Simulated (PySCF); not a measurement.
Calculation: TPSSh-D3(BJ)/def2-TZVP // BP86-D3(BJ)/def2-SVP (PySCF 2.14.0). All species are isolated molecules in the gas phase. 

Reference species: [Mo(CO)5(C2H4)] (neutral, multiplicity 1).

```yaml
HOMO: -6.25 eV
HOMO–LUMO gap: 4.03 eV
```

Changed species: [Mo(CO)5(CNH)] (L = CNH; the reference has L = C2H4).

Task: What does the change do to the HOMO and HOMO–LUMO gap?

Result: the HOMO stays essentially unchanged; the HOMO–LUMO gap rises by 0.15 eV, to 4.18 eV.
